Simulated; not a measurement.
Molecular dynamics of CH4OZn

Input:

```yaml
crystal:
  periodic: [false, false, false]
  atoms:
    - { symbol: Zn, position_ang: [-0.075327, -0.025146, -0.029201] }
    - { symbol: O, position_ang: [-0.009474, -0.003425, 1.758317] }
    - { symbol: H, position_ang: [-0.854791, -0.261526, 2.168213] }
    - { symbol: C, position_ang: [-0.003755, -0.00304, -1.954826] }
    - { symbol: H, position_ang: [0.289387, -0.993835, -2.357213] }
    - { symbol: H, position_ang: [-0.990211, 0.262796, -2.386359] }
    - { symbol: H, position_ang: [0.734671, 0.742777, -2.313332] }
basis:
  gaussian: { orbitals: def2-SVP }
hamiltonian:
  xc: pbe
  dispersion: d4
md:
  timestep: 0.5
  n_steps: 150
  ensemble: nve
  temperature: 300.0
  initial_velocities: maxwell_boltzmann
  seed: 796512
```

Launched with:

```bash
$ dft run input.yaml --threads 1 --pin off --max-ram 2048MiB --backend cpu --events-out ev --progress --plain --runs-dir out
```

It starts from a relaxed structure.

Output, in part (one step line in 6, the closing report, with atoms numbered from 0):

```
md step     0: t =     0.00 fs  T =   300.0 K  F+E_penalty+E_count = -51548.80160978 eV  E_kin = 0.193890 eV  conserved = -51548.60771978 eV  (25 SCF iters)
md step     6: t =     3.00 fs  T =   178.2 K  F+E_penalty+E_count = -51548.72181551 eV  E_kin = 0.115139 eV  conserved = -51548.60667604 eV  (28 SCF iters)
md step    12: t =     6.00 fs  T =   169.0 K  F+E_penalty+E_count = -51548.71661716 eV  E_kin = 0.109204 eV  conserved = -51548.60741280 eV  (29 SCF iters)
md step    18: t =     9.00 fs  T =    98.4 K  F+E_penalty+E_count = -51548.67034044 eV  E_kin = 0.063621 eV  conserved = -51548.60671924 eV  (29 SCF iters)
md step    24: t =    12.00 fs  T =   153.1 K  F+E_penalty+E_count = -51548.70623008 eV  E_kin = 0.098972 eV  conserved = -51548.60725759 eV  (28 SCF iters)
md step    30: t =    15.00 fs  T =   120.0 K  F+E_penalty+E_count = -51548.68440134 eV  E_kin = 0.077530 eV  conserved = -51548.60687132 eV  (29 SCF iters)
md step    36: t =    18.00 fs  T =   147.4 K  F+E_penalty+E_count = -51548.70246496 eV  E_kin = 0.095235 eV  conserved = -51548.60723041 eV  (26 SCF iters)
md step    42: t =    21.00 fs  T =   191.7 K  F+E_penalty+E_count = -51548.73112222 eV  E_kin = 0.123895 eV  conserved = -51548.60722720 eV  (28 SCF iters)
md step    48: t =    24.00 fs  T =   217.5 K  F+E_penalty+E_count = -51548.74752267 eV  E_kin = 0.140596 eV  conserved = -51548.60692669 eV  (29 SCF iters)
md step    54: t =    27.00 fs  T =   232.6 K  F+E_penalty+E_count = -51548.75764705 eV  E_kin = 0.150314 eV  conserved = -51548.60733306 eV  (29 SCF iters)
md step    60: t =    30.00 fs  T =   141.2 K  F+E_penalty+E_count = -51548.69797500 eV  E_kin = 0.091246 eV  conserved = -51548.60672921 eV  (28 SCF iters)
md step    66: t =    33.00 fs  T =   149.8 K  F+E_penalty+E_count = -51548.70415909 eV  E_kin = 0.096795 eV  conserved = -51548.60736364 eV  (28 SCF iters)
md step    72: t =    36.00 fs  T =    96.4 K  F+E_penalty+E_count = -51548.66916280 eV  E_kin = 0.062280 eV  conserved = -51548.60688289 eV  (30 SCF iters)
md step    78: t =    39.00 fs  T =   135.2 K  F+E_penalty+E_count = -51548.69471611 eV  E_kin = 0.087396 eV  conserved = -51548.60732047 eV  (28 SCF iters)
md step    84: t =    42.00 fs  T =   123.2 K  F+E_penalty+E_count = -51548.68639047 eV  E_kin = 0.079614 eV  conserved = -51548.60677656 eV  (28 SCF iters)
md step    90: t =    45.00 fs  T =   201.7 K  F+E_penalty+E_count = -51548.73758924 eV  E_kin = 0.130367 eV  conserved = -51548.60722222 eV  (28 SCF iters)
md step    96: t =    48.00 fs  T =   210.8 K  F+E_penalty+E_count = -51548.74325976 eV  E_kin = 0.136217 eV  conserved = -51548.60704310 eV  (29 SCF iters)
md step   102: t =    51.00 fs  T =   201.5 K  F+E_penalty+E_count = -51548.73739900 eV  E_kin = 0.130236 eV  conserved = -51548.60716284 eV  (28 SCF iters)
md step   108: t =    54.00 fs  T =   162.8 K  F+E_penalty+E_count = -51548.71242306 eV  E_kin = 0.105238 eV  conserved = -51548.60718549 eV  (28 SCF iters)
md step   114: t =    57.00 fs  T =   137.5 K  F+E_penalty+E_count = -51548.69589520 eV  E_kin = 0.088893 eV  conserved = -51548.60700224 eV  (28 SCF iters)
md step   120: t =    60.00 fs  T =   139.6 K  F+E_penalty+E_count = -51548.69726883 eV  E_kin = 0.090203 eV  conserved = -51548.60706582 eV  (29 SCF iters)
md step   126: t =    63.00 fs  T =   115.8 K  F+E_penalty+E_count = -51548.68182230 eV  E_kin = 0.074829 eV  conserved = -51548.60699289 eV  (29 SCF iters)
md step   132: t =    66.00 fs  T =   115.4 K  F+E_penalty+E_count = -51548.68166106 eV  E_kin = 0.074559 eV  conserved = -51548.60710224 eV  (28 SCF iters)
md step   138: t =    69.00 fs  T =   168.2 K  F+E_penalty+E_count = -51548.71576153 eV  E_kin = 0.108705 eV  conserved = -51548.60705674 eV  (28 SCF iters)
md step   144: t =    72.00 fs  T =   235.2 K  F+E_penalty+E_count = -51548.75921998 eV  E_kin = 0.151992 eV  conserved = -51548.60722750 eV  (28 SCF iters)
md step   150: t =    75.00 fs  T =   237.6 K  F+E_penalty+E_count = -51548.76079683 eV  E_kin = 0.153547 eV  conserved = -51548.60725014 eV  (26 SCF iters)
Total energy: -51548.76084012 eV, -1894.3820198692 hartree
Atom 0 at    -0.045328    -0.021778    -0.025678 Å, force    -0.090423    -0.095713    -0.312589 eV/Å
Atom 1 at    -0.136223     0.029804     1.756674 Å, force     0.095910    -0.371016     0.263911 eV/Å
Atom 2 at     0.017973    -0.860771     2.145754 Å, force    -0.062978     0.399949    -0.139172 eV/Å
Atom 3 at    -0.051084    -0.010225    -1.962643 Å, force     0.218563    -0.884118     0.249347 eV/Å
Atom 4 at    -0.154890    -1.036075    -2.400115 Å, force     0.274363     0.183171     0.270397 eV/Å
Atom 5 at    -0.899491     0.521861    -2.366974 Å, force    -0.859701     0.691577    -0.191568 eV/Å
Atom 6 at     0.845400     0.464979    -2.376612 Å, force     0.424266     0.076151    -0.140327 eV/Å
Dipole moment:     0.068819    -0.262113    -0.224475 e Å
```

The run went to its last step. The conserved energy stayed within 0.18 meV per atom of its start (net change 0.067 meV per atom), so the integration is sound. Over the second half the temperature averaged 0.55 of the 300 K drawn at the start: a run that starts near a minimum puts about half its kinetic energy into the potential. A run of 0.075 ps of so small a system gives no equilibrium averages.

The same pairs are bonded in the first frame and the last. Pairs count as bonded within 1.25 times the sum of covalent radii (0.12 Å more for H–H).

Last frame:

```xyz
7
Properties=species:S:1:pos:R:3
Zn -0.045 -0.022 -0.026
O -0.136 0.030 1.757
H 0.018 -0.861 2.146
C -0.051 -0.010 -1.963
H -0.155 -1.036 -2.400
H -0.899 0.522 -2.367
H 0.845 0.465 -2.377
```

Time of the run: 5.6 min on 1 thread of Arm Neoverse V1, with other jobs on the host, peak memory 0.14 GiB.
